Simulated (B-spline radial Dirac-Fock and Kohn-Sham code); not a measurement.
# Form factor and incoherent scattering function of Po⁴⁸⁺

System: Po⁴⁸⁺, [Ar] 3d10 4s2 4p6.

Model: Dirac-Fock densities. Program: a radial B-spline solver. f₀ is the Fourier transform of the spherical electron density, S the Waller-Hartree incoherent function, and s = sin θ/λ.

| s (Å⁻¹) | f₀ | S |
| --- | --- | --- |
| 0 | 36.000 | 0.000 |
| 0.05 | 35.970 | 0.030 |
| 0.1 | 35.881 | 0.118 |
| 0.15 | 35.733 | 0.265 |
| 0.2 | 35.527 | 0.466 |
| 0.25 | 35.266 | 0.718 |
| 0.3 | 34.952 | 1.019 |
| 0.35 | 34.587 | 1.362 |
| 0.4 | 34.175 | 1.744 |
| 0.45 | 33.720 | 2.158 |
| 0.5 | 33.224 | 2.600 |
| 0.6 | 32.128 | 3.546 |
| 0.7 | 30.921 | 4.546 |
| 0.8 | 29.637 | 5.567 |
| 0.9 | 28.310 | 6.589 |
| 1 | 26.970 | 7.596 |
| 1.1 | 25.643 | 8.578 |
| 1.2 | 24.351 | 9.532 |
| 1.4 | 21.935 | 11.338 |
| 1.6 | 19.799 | 12.997 |
| 1.8 | 17.954 | 14.493 |
| 2 | 16.367 | 15.827 |
| 2.5 | 13.198 | 18.590 |
| 3 | 10.700 | 20.877 |
| 3.5 | 8.683 | 22.885 |
| 4 | 7.165 | 24.631 |
| 5 | 5.434 | 27.398 |
| 6 | 4.622 | 29.379 |

f₀ starts at the number of electrons, 36, and has fallen to half at s ≈ 1.80 Å⁻¹. The sum of ⟨r²⟩ over the electrons is 1.624 bohr².

Values without a named source are computed, but for edge energies of neutral atoms, which are taken from tables.
